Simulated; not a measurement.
A set of 12 reactions (ligand exchange), with CCSD(T)/CBS values in kJ/mol:

```csv
reaction,ΔE
`C=CCC[SiH3]` + `S[SiH]1CO1` → `[SiH3]S[SiH]1CO1` + `C=CCC`,-71.8
`C=[N][AlH][SiH3]` + `[SiH3]S` → `[SiH3][AlH][S][SiH3]` + `C=N`,-49.9
`O[SiH2][Si](F)(Cl)Cl` + `NC=O` → `O=CN[SiH2]O` + `F[SiH](Cl)Cl`,-89.1
`[SnH3][SnH3]` + CH₃OH → `C[O][SnH3]` + `[SnH4]`,58.2
`[SiH3][SbH][SiH3]` + `[OH][Ge][OH]` → `[OH][Ge][O][SiH3]` + `[SiH3][SbH2]`,-63.4
`CB1CN1[SiH3]` + `F[SiH2]N[SiH3]` → `F[SiH2]N([SiH3])[SiH3]` + `CB1CN1`,19.3
`B[C](=C)[SnH3]` + `C[SiH2]N` → `C[SiH2][NH][SnH3]` + `BC=C`,-25.3
`N[SiH2][SiH2][SiH3]` + `N[SiH](N)O` → `N[SiH2]N[SiH](N)O` + `[SiH3][SiH3]`,-81.5
`C/N=C\[Se][AlH2]` + `C=C(N)[SiH3]` → `C=C([SiH3])[NH][AlH2]` + `C/N=C/[SeH]`,23.1
`C[SiH](O)O[SiH2]O` + `O[SiH](O)F` → `C[Si@H](O)O[Si@@H](O)F` + `O[SiH2]O`,-4.5
`F[SiH2]F` + `N[SiH](O)F` → `O[SiH](F)N[SiH2]F` + H–F,73.5
`[CH3][AlH][SiH2][AlH2]` + `C[Si](O)(F)F` → `C[Si](F)(F)[O][AlH2]` + `[CH3][AlH][SiH3]`,-145.5
```

Computed with an electronic-structure code on PBE0-D4/def2-TZVP structures; ΔE is electronic, products minus reactants. CCSD(T)/CBS is the MP2 limit (def2-TZVPP, def2-QZVPP) plus CCSD(T) − MP2 in def2-TZVPP, frozen cores. This one scheme is used for every species. Double bonds are as drawn, so ΔE can hold a change between cis and trans. Functionals use def2-TZVPP. B3LYP here is the variant with VWN-RPA as its local correlation; programs differ in this. Elements past krypton have def2 core potentials. For Ge, Sb, Se, Sn outer-core shells are correlated without core-valence functions, which leaves a few kJ/mol of doubt a bond. Scalar relativity is left out up to krypton. Each species was taken in one conformer, which may not be the lowest.

Give the mean, mean absolute and largest difference (level minus CCSD(T)/CBS, kJ/mol) for: r2SCAN-D4, B3LYP-D4, ωB97M-V, B2PLYP, PBE, r2SCAN, B3LYP, HF/def2-TZVPP, SCS-MP2/def2-TZVPP, CCSD(T)/def2-TZVPP, MP2/def2-QZVPP, SCS-MP2/def2-QZVPP, HF/CBS(def2), MP2/CBS(def2). (An estimate is asked.)

Computed: 
```json
{"level": "r2SCAN-D4", "mean": "2.6", "mean absolute": "3.8", "largest": "8.7"}
{"level": "B3LYP-D4", "mean": "1.0", "mean absolute": "4.3", "largest": "12.2"}
{"level": "ωB97M-V", "mean": "-0.9", "mean absolute": "3.0", "largest": "-4.9"}
{"level": "B2PLYP", "mean": "0.3", "mean absolute": "5.3", "largest": "13.6"}
{"level": "PBE", "mean": "9.6", "mean absolute": "9.9", "largest": "26.7"}
{"level": "r2SCAN", "mean": "2.9", "mean absolute": "4.3", "largest": "9.2"}
{"level": "B3LYP", "mean": "3.3", "mean absolute": "7.1", "largest": "21.0"}
{"level": "HF/def2-TZVPP", "mean": "-4.0", "mean absolute": "12.1", "largest": "-30.1"}
{"level": "SCS-MP2/def2-TZVPP", "mean": "-3.6", "mean absolute": "6.1", "largest": "-12.7"}
{"level": "CCSD(T)/def2-TZVPP", "mean": "-1.4", "mean absolute": "2.9", "largest": "-7.4"}
{"level": "MP2/def2-QZVPP", "mean": "-1.7", "mean absolute": "2.5", "largest": "-8.0"}
{"level": "SCS-MP2/def2-QZVPP", "mean": "-3.1", "mean absolute": "5.1", "largest": "-13.5"}
{"level": "HF/CBS(def2)", "mean": "-4.8", "mean absolute": "13.3", "largest": "-32.1"}
{"level": "MP2/CBS(def2)", "mean": "-0.9", "mean absolute": "3.1", "largest": "-7.0"}
```

The largest T1 diagnostic in the set is 0.016, for `NC=O` (customary mark 0.02).

CCSD(T)/CBS is a level of theory with its own doubt, and the functionals carry their triple-zeta basis error, so these figures describe this set and don't rank the functionals.

Wall times of runs on species here (2 to 15 atoms): PBE0-D4/def2-TZVPP single point (48 runs), 0.15 to 10 s each on 2 to 4 threads, plus one NVIDIA H100 GPU for 4 of the runs; B3LYP-D4/def2-TZVPP single point (48 runs), 0.25 to 10 s each on 2 to 4 threads, plus one NVIDIA H100 GPU for 4 of the runs; wB97M-V/def2-TZVPP single point (48 runs), 0.55 to 16 s each on 2 to 4 threads, plus one NVIDIA H100 GPU for 4 of the runs; CCSD(T)/def2-QZVPP single point (9 runs), 0.75 to 87 s each on 2 to 4 threads, plus one NVIDIA H100 GPU for 5 of the runs; PBE0-D4/def2-TZVP relaxation (48 runs), 0.76 s to 3.9 min each on 2 to 4 threads, plus one NVIDIA H100 GPU for 5 of the runs; PBE0-D4/def2-TZVP vibrational analysis (32 runs), 1.2 s to 3.6 min each on 2 to 4 threads, plus one NVIDIA H100 GPU for one of the runs. They ran on various AMD EPYC, Arm Neoverse and Intel Xeon processors (where recorded). Some hosts and some GPUs were shared, and the program was a development build.
